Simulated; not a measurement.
A set of 12 reactions (group exchange), with CCSD(T)/CBS values in kJ/mol:

```tsv
reaction	ΔE
`[F][SnH2][O]C(F)(F)F` + `C=CCC=O` → `C=C[CH2][SnH2][F]` + `O=COC(F)(F)F`	43.0
`Cl[Si]([SeH])([SeH])[SeH]` + `[SeH]C1=NCO1` → `[SeH][Si]([SeH])([SeH])[SeH]` + `ClC1=NCO1`	47.8
`COB(Cl)OC` + `F/C=C/Cl` → `C/C(Cl)=C/F` + `COB(O)Cl`	-74.5
`[AlH2][SiH]([SiH3])[SiH3]` + `C=C` → `C=C[SiH]([SiH3])[SiH3]` + `[AlH3]`	28.2
`B[As](C)[SiH3]` + CH₄ → `C[As](C)[SiH3]` + BH₃	83.3
`[CH3][GaH][C](=N)F` + `C=O` → `[CH3][GaH2]` + `N=C(F)C=O`	14.2
`[CH3][Al]([OH])[OH]` + SiH₄ → `[CH3][Al]([OH])[SiH3]` + H₂O	133.6
`FC1=C(Br)C1` + SiH₄ → `[SiH3]C1=C(Br)C1` + H–F	-137.9
`C[AsH][AlH2]` + `CC` → `CC[AsH]C` + `[AlH3]`	82.7
`C[O][InH][O]C` + `C#N` → `C[O][InH][C]#N` + CH₃OH	-16.5
`C[Si@H]1N[C@@H]1[GaH2]` + CH₄ → `C[C@H]1N[Si@H]1C` + `[GaH3]`	48.4
`[SiH3][NH][AlH][Cl]` + `B[SiH2]C` → `B[SiH2]C[SiH3]` + `[NH2][AlH][Cl]`	47.5
```

Isolated molecules relaxed with PBE0-D4/def2-TZVP; ΔE leaves out vibrations. CCSD(T)/CBS is the MP2 limit (def2-TZVPP, def2-QZVPP) plus CCSD(T) − MP2 in def2-TZVPP, frozen cores. This one scheme is used for every species. Double bonds are as drawn, so ΔE can hold a change between cis and trans. DFT in def2-TZVPP. B3LYP here is the variant with VWN-RPA as its local correlation; programs differ in this. Elements past krypton have def2 core potentials. For As, Br, Ga, In, Se, Sn outer-core shells are correlated without core-valence functions, which leaves a few kJ/mol of doubt a bond. Scalar relativity is left out up to krypton. Each species was taken in one conformer, which may not be the lowest. Close contacts that the SMILES don't draw, and that count in the energies: H···B 1.36 Å in `B[As](C)[SiH3]`.

Give the mean, mean absolute and largest difference (level minus CCSD(T)/CBS, kJ/mol) for: B3LYP-D4, ωB97X-V, ωB97M-V, B2PLYP, PBE, r2SCAN, MP2/def2-TZVPP, SCS-MP2/def2-TZVPP, CCSD/def2-TZVPP, CCSD(T)/def2-TZVPP, HF/def2-QZVPP, MP2/def2-QZVPP, HF/CBS(def2), CCSD/CBS(def2). (An estimate is asked.)

The calculation gave: 
```csv
level,mean,mean absolute,largest
B3LYP-D4,0.3,5.1,17.6
ωB97X-V,-0.7,5.7,22.5
ωB97M-V,-0.6,5.1,16.9
B2PLYP,1.1,5.1,15.2
PBE,2.3,11.8,31.7
r2SCAN,2.4,7.0,21.6
MP2/def2-TZVPP,-1.7,4.7,11.4
SCS-MP2/def2-TZVPP,-1.7,5.9,-15.5
CCSD/def2-TZVPP,-1.6,5.3,-16.2
CCSD(T)/def2-TZVPP,-1.2,3.4,8.4
HF/def2-QZVPP,-3.7,18.9,-76.2
MP2/def2-QZVPP,-1.0,4.6,-11.1
HF/CBS(def2),-3.7,18.9,-76.4
CCSD/CBS(def2),-0.5,2.4,-10.8
```

The largest T1 diagnostic in the set is 0.017, for `C[O][InH][C]#N` (customary mark 0.02).

CCSD(T)/CBS is a level of theory with its own doubt, and the functionals carry their triple-zeta basis error, so these figures describe this set and don't rank the functionals.

Wall-clock times of runs on species here (2 to 15 atoms): PBE0-D4/def2-TZVPP single point (45 runs), 0.15 to 13 s each on 2 to 4 threads, plus one NVIDIA H100 GPU for 3 of the runs; wB97X-V/def2-TZVPP single point (45 runs), 0.4 to 23 s each on 2 to 4 threads, plus one NVIDIA H100 GPU for 3 of the runs; MP2/def2-QZVPP single point (31 runs), 3.2 to 32 s each on 2 to 4 threads, plus one NVIDIA H100 GPU for 6 of the runs; PBE0-D4/def2-TZVP vibrational analysis (31 runs), 0.8 s to 3.9 min each on 2 to 4 threads, plus one NVIDIA H100 GPU for 2 of the runs. They ran on various AMD EPYC, Arm Neoverse and Intel Xeon processors (where recorded). Some hosts and some GPUs were shared, so the times are rough. The program was a development build.
